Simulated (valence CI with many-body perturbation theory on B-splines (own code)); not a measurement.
**Hyperfine factors and g values of Ac LVIII**

Computed by relativistic CI+MBPT: four valence electrons over a frozen Dirac-Fock core [Ar] 3d10, radial functions for each j: 11 s, 11 p, 9 d, 7 f, 5 g, 2 h, 1 i, with the one-electron correlation potential Σ1 (screened to all orders), the two-electron term Σ2, the three-electron term Σ3, Breit, model QED; selected single and double excitations, second order for the rest (own B-spline code, finite nucleus).

The last digits are not significant, and no measured levels were compared; by estimate large intervals hold to a few tenths of a per cent, small ones and those within an open d or f shell to about a per cent.

A/g_I is the dipole constant over the nuclear g factor μ/I (μ in nuclear magnetons, uniformly magnetised nucleus), B/Q the quadrupole constant per barn. Both hold the static response of the core; the bare values leave it out. Large factors of s and p1/2 electrons are usually good to 5 to 10 %; those of open d and f shells near neutrality can be off by tens of per cent, and small factors of p3/2, d and f electrons come from cancelling terms and can be off by a factor of two or in sign, in half-filled shells by more. B is blank for J = 1/2, where it vanishes, and for nearly pure S terms. Energies count from the lowest level. Levels with J = 0 are left out.

Levels are named by their leading jj configuration (3d3/2^4 stands for four electrons in 3d with j = 3/2), which in mixed levels can hold well under half, so a name can repeat and another be missing. Letters in brackets count levels of one name in rising energy.

```
                         Level  E (eV)      g  A/g_I (MHz)  A/g_I bare  B/Q (MHz/b)  B/Q bare
        (4s^2 4p1/2 4p3/2) J=1  254.21  1.494      -226000     -222000       130000    127000
        (4s^2 4p1/2 4p3/2) J=2  259.72  1.165       471000      458000       244000    238000
        (4s 4p1/2^2 4p3/2) J=2  391.87  1.525      1180000     1140000       248000    241000
        (4s 4p1/2^2 4p3/2) J=1  410.77  1.101      -911000     -886000       150000    146000
        (4s^2 4p1/2 4d3/2) J=2  461.12  0.755       426000      417000        53700     53100
        (4s^2 4p1/2 4d3/2) J=1  485.95  0.845      -334000     -323000        25100     24900
            (4s^2 4p3/2^2) J=2  518.22  1.319       124000      120000        16500     16100
        (4s^2 4p1/2 4d5/2) J=2  527.44  1.289      -200000     -193000        33600     33200
        (4s^2 4p1/2 4d5/2) J=3  528.68  1.109       276000      270000        36500     36200
        (4s 4p1/2^2 4d3/2) J=1  600.37  0.453     -1010000     -984000        23300     23100
        (4s 4p1/2^2 4d3/2) J=2  605.47  1.128      1110000     1080000        44500     44100
    (4s 4p1/2 4p3/2^2) J=2 [a]  640.65  1.549       750000      729000        53900     52500
        (4s 4p1/2 4p3/2^2) J=3  652.42  1.320      1050000     1020000         7960      7860
        (4s 4p1/2^2 4d5/2) J=3  663.24  1.343       738000      719000        39400     39000
    (4s 4p1/2 4p3/2^2) J=1 [a]  669.91  1.298      1210000     1180000      -185000   -180000
    (4s 4p1/2 4p3/2^2) J=2 [b]  671.77  1.084        -9270       -9490       -25900    -25300
    (4s 4p1/2 4p3/2^2) J=1 [b]  673.67  1.345       409000      397000       137000    133000
        (4s 4p1/2^2 4d5/2) J=2  673.71  1.032      -671000     -651000        27900     27800
        (4s^2 4p3/2 4d3/2) J=2  736.41  1.051        65600       64100        -9420     -9150
        (4s^2 4p3/2 4d3/2) J=3  738.63  1.085       102000       99600       287000    280000
        (4s^2 4p3/2 4d3/2) J=1  738.91  1.103       108000      106000      -121000   -118000
        (4s^2 4p1/2 4f5/2) J=3  750.83  0.818       257000      251000        16100     14500
        (4s^2 4p1/2 4f5/2) J=2  758.82  0.876      -243000     -235000         6060      5030
        (4s^2 4p1/2 4f7/2) J=3  771.99  1.196      -168000     -162000         6590      4740
        (4s^2 4p1/2 4f7/2) J=4  772.30  1.080       199000      194000         5410      3360
        (4s^2 4p3/2 4d5/2) J=4  776.76  1.243        61300       60000       314000    307000
        (4s^2 4p3/2 4d5/2) J=2  783.58  1.234        48700       48500      -171000   -166000
        (4s^2 4p3/2 4d5/2) J=3  799.48  1.204        66600       65300        -7080     -6370
        (4s^2 4p3/2 4d5/2) J=1  803.77  1.070       -30800      -27200        40600     39800
         (4p1/2^2 4p3/2^2) J=2  808.45  1.304       141000      137000        22700     22200
(4s 4p1/2 4p3/2 4d3/2) J=1 [a]  842.97  1.132       439000      428000      -122000   -119000
(4s 4p1/2 4p3/2 4d3/2) J=2 [a]  843.66  1.083       354000      344000       -50900    -49600
(4s 4p1/2 4p3/2 4d3/2) J=3 [a]  847.37  1.132       654000      636000        79200     77500
    (4s 4p1/2 4p3/2 4d3/2) J=4  858.28  1.162       793000      772000       243000    238000
```

(1) Take the isotope of mass number 227, with I = 3/2, μ = 1.1 μN and Q = 1.74 b. What is the hyperfine structure of (4s 4p1/2^2 4p3/2) J=2?

Results:

(1) From the table A = 862000 MHz, B = 431000 MHz. Shifts from the centre of gravity in MHz: F = 1/2: -3500000, F = 3/2: -2590000, F = 5/2: -700000, F = 7/2: 2690000.

Timing: the calculation behind this needed 3.9 min (wall time) on one thread of Arm Neoverse V1. The host was shared, so the time is rough.
